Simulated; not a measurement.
The gradient vanishes at this geometry of [AlH3]+.

```xyz
4

Al    -0.0634     0.3091    -0.0522
H      0.5579    -0.8444     0.9859
H     -0.3747     1.8002    -0.3162
H     -0.1198    -1.2651    -0.6176
```
Charge +1, spin multiplicity 2.

Task: A frequency calculation with frozen-core CCSD(T)/def2-TZVP, unrestricted follows. What does it show?

Result: Minimum. Vibrational wavenumbers (cm⁻¹): 365, 505, 710, 1211, 1635, 2099. At this point <S²> of the reference = 0.78.
